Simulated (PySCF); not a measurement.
A side-by-side comparison of computed properties.

First species: WS2F2 (singlet state).
Bonds: W1–S2, W1–S3, W1–F4, W1–F5.

Second species: C₂H₆Si₂.
InChI=1S/C2H6Si2/c3-1-2-4/h3-4H3

Levels: B3LYP/def2-SVPD for dipole moment, HOMO energy, LUMO energy, HOMO–LUMO gap and static isotropic polarisability; TDDFT B3LYP/def2-SVPD for lowest singlet excitation; TDA B3LYP/def2-SVPD for lowest triplet excitation (Tamm–Dancoff); ΔSCF B3LYP/def2-SVPD for vertical ionisation energy; PBE0-D3(BJ)/def2-SVP for rotational constant A and rotational constant C. Geometries: PBE0-D3(BJ)/def2-SVP. Each structure is a single optimised conformer of the isolated species (atoms past krypton carry core potentials, spin–orbit coupling is left out); the electronic structure was computed with PySCF and density fitting.

Values for the first species:

| Quantity | Value |
| --- | --- |
| Dipole moment | 0.38 D |
| HOMO energy | -7.66 eV |
| LUMO energy | -3.62 eV |
| HOMO–LUMO gap | 4.04 eV |
| Lowest singlet excitation | 2.99 eV |
| Lowest triplet excitation (Tamm–Dancoff) | 2.48 eV |
| Static isotropic polarisability | 81.4 au |
| Vertical ionisation energy | 9.84 eV |
| Rotational constant A | 2.249 GHz |
| Rotational constant C | 1.599 GHz |

Question: Estimate the same properties for the second species, and the change in each.

Answer: 
```csv
property,first,second,second less first
dipole moment,0.38 D,0.00 D,-0.38 D
HOMO energy,-7.66 eV,-7.93 eV,-0.27 eV
LUMO energy,-3.62 eV,-0.88 eV,+2.74 eV
HOMO–LUMO gap,4.04 eV,7.05 eV,+3.01 eV
lowest singlet excitation,2.99 eV,5.48 eV,+2.49 eV
lowest triplet excitation (Tamm–Dancoff),2.48 eV,4.53 eV,+2.05 eV
static isotropic polarisability,81.4 au,82.7 au,+1.3 au
vertical ionisation energy,9.84 eV,10.11 eV,+0.27 eV
rotational constant A,2.249 GHz,42.224 GHz,+39.975 GHz
rotational constant C,1.599 GHz,1.255 GHz,-0.344 GHz
```

On the first: The dipole matches unit charges of opposite sign 0.08 Å apart (1 e·Å = 4.8032 D). The vertical singlet–triplet gap S1 − T1 is 0.51 eV (TDDFT singlet less Tamm–Dancoff triplet; S1: HOMO→LUMO+1, weight 0.98; T1: HOMO→LUMO, weight 0.97). Atoms past krypton carry effective core potentials; spin–orbit coupling is left out.

On the second: The polarisability is 12.25 Å³ as a volume (1 au = 0.148185 Å³), or 1.80 au for each of the 46 electrons. No computed singlet falls in the visible range (750 to 380 nm, 1.65 to 3.26 eV); S1 lies 2.22 eV above its blue end.

Wall times with 5 to 10 atoms in the input: PBE0-D3(BJ)/def2-SVP geometry optimisation (2 runs), 18 to 52 s each; TDDFT B3LYP/def2-SVPD (2 runs), 32 to 71 s each. They ran on one thread (processor not recorded). This isn't a like-for-like benchmark.
